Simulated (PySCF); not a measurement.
# Computed data sheet: `Fc1cccc(F)c1` (metadifluorobenzene)

Species: metadifluorobenzene, C6H4F2.
SMILES with atom numbers: `[F:1][c:2]1[cH:3][cH:4][cH:5][c:6]([F:7])[cH:8]1` (hydrogens: H9 on C3; H10 on C4; H11 on C5; H12 on C8)

Some functional groups and rings: benzene ring and C–F bond.

**PBE0-D3(BJ)/def2-TZVP geometry optimisation, gas phase (PySCF)**

```yaml
Point_group: C2v
Rotational_constants_A_B_C: 3.786, 1.775, 1.209 GHz
```

CAM-B3LYP/aug-cc-pVTZ ground state and vertical TDDFT (core frozen in the response) (PySCF):

```yaml
Dipole_moment: 1.53 D
HOMO_energy: -8.64 eV
LUMO_energy: 0.24 eV
HOMO–LUMO_gap: 8.88 eV
Lowest_singlet_excitation: 5.45 eV (228 nm, f = 0.014)
Strongest_line_among_the_10_lowest_singlet_transitions: S7 at 7.15 eV (173 nm, f = 0.566)
Lowest_triplet_excitation_Tamm–Dancoff: 4.19 eV
Static_isotropic_polarisability: 68.6 au
Electronic_spatial_extent_⟨r²⟩_about_the_centre_of_nuclear_charge: 873 bohr²
```

B97-2/pcSseg-2 ground state and GIAO shieldings, non-relativistic (PySCF):

```yaml
13C_chemical_shifts_computed_TMS_as_zero_by_class: 174.3 (C2/C6), 137.7 (C4), 116.2 (C3/C5), 109.1 (C8) ppm
1H_chemical_shifts_computed_TMS_as_zero_by_class: 7.55 (H10), 7.02 (H9/H11), 6.96 (H12) ppm
Isotropic_shieldings_of_nuclei_other_than_C_and_H_by_class: 287 (F1/F7) ppm
```

**B3LYP/pcJ-2 indirect spin-spin coupling, non-relativistic, gas phase; spin–dipole term left out for some pairs (PySCF)**

```yaml
Largest_of_the_computed_one-bond_spin–spin_couplings_means_over_like_bonds: 19F–13C -315.5 (F1–C2 and 1 like it), 13C–1H +171.5 (C8–H12), 13C–1H +171.3 (C3–H9 and 1 like it), 13C–1H +168.0 (C4–H10), 13C–13C +74.9 (C2–C8 and 1 like it), 13C–13C +73.1 (C2–C3 and 1 like it), 13C–13C +60.3 (C3–C4 and 1 like it) Hz
```

Monoisotopic mass from the formula: 114.0281 u.

In atomic units the dipole is 0.60 e·bohr (1 au = 2.5417 D). The principal polarisabilities are 43.0, 80.3 and 82.7 au; their mean is the isotropic value. The largest Löwdin shares of the HOMO are 0.19 on C5, 0.19 on C3, 0.15 on C2 and 0.15 on C6. With B = h/(8π²I), that is 505.379 GHz u Å² over I, the principal moments of inertia are 133.5, 284.7 and 418.2 u Å² (most abundant isotopes); the inertial defect Ic − Ia − Ib is 0.0 u Å² (zero for a rigid planar frame, negative otherwise). In wavenumbers S1 is 43900 cm⁻¹ (1 eV = 8065.54 cm⁻¹). The vertical singlet–triplet gap S1 − T1 is 1.26 eV (TDDFT singlet less Tamm–Dancoff triplet; S1: HOMO→LUMO+1, weight 0.68; T1: HOMO−1→LUMO+1, weight 0.47, beside HOMO→LUMO+4, weight 0.46).

Isolated species at its PBE0-D3(BJ)/def2-TZVP geometry, gas phase.

For the TDDFT job (CAM-B3LYP/aug-cc-pVTZ), the run took 2.2 min wall, 4.8 min CPU on 2 threads, Intel Xeon Platinum 8259CL at 2.50 GHz (x86_64) (shared host), and the process peaked at 2.5 GiB of memory.
